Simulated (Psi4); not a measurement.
Here is a job for Psi4.
```
memory 2 GB

molecule mol {
0 1
Si   -0.000000    0.000000    0.000000
Cl    1.154087    1.151220    1.183261
Cl   -1.188553   -1.157440    1.142368
Cl    1.171487   -1.168380   -1.148842
Cl   -1.137021    1.174600   -1.176787
}

set {
  basis sto-3g
  reference rks
}

energy('b3lyp')
print_variables()
```

Question: Estimate the dipole moment that B3LYP/STO-3G (Psi4 1.11) returns for this input.

Answer: 0.00 D

Question: What number of basis functions does B3LYP/STO-3G give?

Answer: 45

Question: What nuclear repulsion energy does B3LYP/STO-3G give?

Answer: 529.0648 Eh

Question: Give the total energy at the level B3LYP/STO-3G.

Answer: -2107.0459 Eh
